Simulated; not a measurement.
Spin states of [BeH2]+, started from a rough parent molecule geometry. Each multiplicity (2, 4) was relaxed separately from this start (or a copy with other small noise):

```xyz
3

Be    -0.0167     0.0152    -0.0236
H      0.5080    -0.7250     0.9058
H     -0.4913     0.7098    -0.8822
```

Charge 1. Energies are electronic, without zero-point terms. Only these multiplicities were tried. The multiplicity alone is fixed; the spatial state is the one that the search reached.

Results with PBE/cc-pVTZ (unrestricted):

```tsv
state	ΔE (kcal/mol)	<S²>	point group	bonding	Hessian
doublet	0.0	0.75	C2v	same bonds, bent, 88°	minimum
quartet	86.8	3.75	C2v	complex of Be + H + H (closest contact Be···H 2.5 Å, total charge +1)	minimum
```

- doublet: distances Be1–H2 1.419 Å, Be1–H3 1.420 Å; angles at Be1 88°.
- quartet: Shortest distance (Å): Be1···H3 2.47.

quartet: Which piece holds the charge and spin is not read from the run.
